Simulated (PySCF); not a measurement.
Correlation energy of Sc⁻ (scandium, charge -1)

[Ar] 3d2 4s2, high-spin 3F determinant. Computed with PySCF 2.14 in def2-TZVPPD, with the non-relativistic Hamiltonian (point nucleus). Frozen: [Ne]; 12 electrons correlated.

```tsv
level	correlation energy (mhartree)
CCSD	-282.83
(T)	-13.81
CCSD(T)	-296.64
```

Diagnostics: T1 = 0.048, D1 = 0.1288, largest double amplitude 0.074.

The configuration of this anion was assumed by filling the next shell in order. It is not the known or likely ground configuration (Ca⁻, Sr⁻ and Ba⁻, for instance, bind a p electron), so these values are not the electron affinity of the element. T1 exceeds 0.03, a sign that the reference determinant is poor.

Cost of the coupled-cluster step: roughly 17 core-seconds, for 12 correlated electrons.

This basis was not built for core-valence correlation, so the inner-shell part is incomplete.
